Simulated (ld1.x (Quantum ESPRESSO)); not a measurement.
## Building the PAW potential for potassium (K) (PW91, fully relativistic).

- Element: potassium
- Generator: ld1.x (Quantum ESPRESSO) 7.5
- Type: PAW
- Functional: PW91
- Relativity: fully relativistic
- Frozen core: [Ar]
- Valence charge: 1
- Reference configuration: 4s1 4p0
- Partial waves: 4s (bound): rcut 2.80, rcutus 3.25 bohr; 4s channel at 4.2 Ry: rcut 2.80, rcutus 3.25 bohr; 4p (bound, empty): rcut 3.10, rcutus 3.35 bohr; 4p channel at 0.45 Ry: rcut 3.10, rcutus 3.35 bohr; 3d channel at 0.4 Ry: rcut 2.35, rcutus 2.80 bohr; 3d channel at 0.75 Ry: rcut 2.35, rcutus 2.80 bohr
- Local potential: all-electron potential smoothed inside 2.75 bohr (lloc = -1)
- Core correction: Bessel-smoothed model core inside 2.10 bohr
- Augmentation charge: PSQ, radius 1.95 bohr

Open shells are filled in proportion to 2j + 1 (rel_dist='average').

(1) Does this generation succeed?

Results:

(1) No. ld1.x (Quantum ESPRESSO) 7.5 stopped with "new_paw_hamiltonian: negative rho": the spherical valence density built from the smooth waves and the augmentation charge turned negative at some radius.

Run time: the calculation behind this lasted 0.21 s of wall time on one thread (processor not recorded).
